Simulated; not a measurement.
Reactions of C$_{2}$H$_{6}$SSi$_{2}$ (`[SiH3]C#CS[SiH3]`).

Gas-phase electronic energies from the program, PBE0-D4/def2-TZVP geometries. CBS: MP2 limit from def2 TZ/QZ plus the TZ coupled-cluster correction, frozen cores. This one scheme is used for every species. DFT in def2-TZVPP. B3LYP here is the variant with VWN-RPA as its local correlation; programs differ in this. Elements past krypton have def2 core potentials. For In, Sn outer-core shells are correlated without core-valence functions, which leaves a few kJ/mol of doubt a bond. Each species was taken in one conformer, which may not be the lowest. Close contacts that the SMILES don't draw, and that count in the energies: O···B 1.68 Å in `BCO`.

| reaction | ωB97M-V (kcal/mol) | B3LYP-D4 (kcal/mol) | PBE-D4 (kcal/mol) | HF/CBS(def2) (kcal/mol) | CCSD(T)/CBS(def2) (kcal/mol) |
| --- | --- | --- | --- | --- | --- |
| `[SiH3]C#CS[SiH3]` + `CC[SiH2]O` → `CC[SiH2]O[SiH3]` + `[SiH3]C#CS` | -10.9 | -11.6 | -7.1 | -16.5 | -10.8 |
| `[SiH3]C#CS[SiH3]` + `CN[SiH2]O` → `CN([SiH3])[SiH2]O` + `[SiH3]C#CS` | 1.9 | 2.2 | 4.1 | 1.6 | 2.1 |
| `[SiH3]C#CS[SiH3]` → `C#C[SiH2]S[SiH3]` | -23.4 | -20.9 | -19.8 | -22.8 | -23.8 |
| `[SiH3]C#CS[SiH3]` + `[OH][In]([OH])[SH]` → `[OH][In]([SH])[O][SiH3]` + `[SiH3]C#CS` | -10.5 | -10.3 | -6.4 | -15.8 | -10.7 |
| `[SiH3]C#CS[SiH3]` + H₂ → `C#C[SiH3]` + `[SiH3]S` | -12.6 | -10.2 | -7.7 | -19.4 | -12.4 |
| `[SiH3]C#CS[SiH3]` + `[SnH4]` → `[SiH3][SnH3]` + `C#CS[SiH3]` | 3.6 | 3.8 | 2.1 | 5.5 | 2.5 |
| `[SiH3]C#CS[SiH3]` + `N[SiH](N)N` → `N[SiH](N)N[SiH3]` + `C#CS[SiH3]` | -3.8 | -2.9 | -1.2 | -3.8 | -3.1 |
| `[SiH3]C#CS[SiH3]` + CH₄ → `CC#CS[SiH3]` + SiH₄ | 15.3 | 15.7 | 14.9 | 14.5 | 16.4 |
| `[SiH3]C#CS[SiH3]` → `[SiH3]C#CS` + `[SiH2]` | 69.4 | 69.7 | 71.9 | 66.1 | 71.0 |
| `[SiH3]C#CS[SiH3]` + `BCO` → `BCO[SiH3]` + `[SiH3]C#CS` | -5.7 | -7.6 | -1.0 | -17.8 | -5.6 |

Largest T1 diagnostic: 0.016, for `[OH][In]([OH])[SH]`.

Wall-clock times of runs on species here (2 to 15 atoms): PBE-D4/def2-TZVPP single point (23 runs), 0.1 to 7 s each on 2 to 4 threads, plus one NVIDIA H100 GPU for 2 of the runs; PBE0-D4/def2-TZVP vibrational analysis (17 runs), 0.15 s to 2.4 min each on 2 to 4 threads. They ran on various AMD EPYC, Arm Neoverse and Intel Xeon processors (where recorded). Some hosts and some GPUs were shared with other jobs. The program was a development build.
